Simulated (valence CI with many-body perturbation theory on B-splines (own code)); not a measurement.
Sg⁴²⁺: what the settings do

Computed by valence CI with perturbative core correlation (CI+MBPT): four valence electrons over a frozen Dirac-Fock core [Kr] 4d10 4f14, radial functions for each j: 6 s, 6 p, 5 d, 3 f, 1 g, with the one-electron correlation potential Σ1 (screened to all orders), the two-electron term Σ2, the three-electron term Σ3, Breit, model QED; selected single and double excitations, second order for the rest, scaled by the run's own slope (own B-spline code, finite nucleus).

No measured spectrum was set against this ion. As an estimate, large intervals hold to a few tenths of a per cent, small ones and those within an open d or f shell to about a per cent. The list stops below the first excitations out of the core. The start configuration was taken from a lighter ion of the sequence.

The reference run has the lowest level (5s^2 5p1/2^2) J=0 and an ionisation energy of 1810.05 eV. Its largest variational space holds 6124 state functions.

Levels are named by their leading jj configuration (3d3/2^4 stands for four electrons in 3d with j = 3/2), which in mixed levels can hold well under half, so a name can repeat and another be missing.

Changed runs:
A. cutoff of virtual states (hartree) 22472 → 118000
B. selection threshold (hartree) 2e-08 → 1e-05
C. natural orbitals for correlation on → off
D. Davidson tolerance 2e-05 → 0.03 (bad on purpose)

Excitation energies of the reference run in cm⁻¹, and shifts in cm⁻¹:

| Level | Reference | A | B | C | D |
| --- | --- | --- | --- | --- | --- |
| (5s^2 5p1/2 5p3/2) J=1 | 1463370 | +17 | -0.3 | -155 | 0 |
| (5s^2 5p1/2 5p3/2) J=2 | 1489730 | +17 | -1.9 | -101 | 0 |
| (5s 5p1/2^2 5p3/2) J=2 | 2254010 | +12 | -1.9 | -211 | 0 |
| (5s 5p1/2^2 5p3/2) J=1 | 2342170 | +12 | -0.7 | -113 | 0 |
| Ionisation energy (eV) | 1810.05 | +0.0027 | 0 | -0.07 | 0 |

No effect on these energies: D.

Cost: 5 timed runs behind this needed 55 to 88 s of wall time each (median 59 s), on one thread of Arm Neoverse V2. The hosts were shared with other jobs, which can slow a run.
